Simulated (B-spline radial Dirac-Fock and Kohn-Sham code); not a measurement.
Method: configuration-average Dirac-Fock orbitals. Computed with a B-spline atomic structure program.

Question: This computed X-ray form factor belongs to an atom or ion in its tabulated ground configuration. Which?

```csv
sin θ/λ (Å⁻¹),f₀
0.15,20.964
0.25,20.900
0.4,20.746
0.9,19.758
1,19.483
1.8,16.645
2.5,13.783
5,6.998
6,5.934
```

Answer: Fm⁷⁹⁺, with 21 electrons in [Ar] 3d3. f₀ tends to the number of electrons as s goes to zero, which the first rows give only roughly, and the rate of fall reflects the nuclear charge, 100.

Question: This computed X-ray form factor belongs to an atom or ion in its tabulated ground configuration. Which?

```
sin θ/λ (Å⁻¹)      f₀
         0.17  43.607
         0.29  42.871
         0.35  42.372
         0.61  39.344
         0.73  37.581
         0.88  35.181
         1.05  32.340
         1.52  24.971
         3.16  13.043
```

Answer: Cf⁵⁴⁺, with 44 electrons in [Kr] 4d8. f₀ tends to the number of electrons as s goes to zero, which the first rows give only roughly, and the rate of fall reflects the nuclear charge, 98.
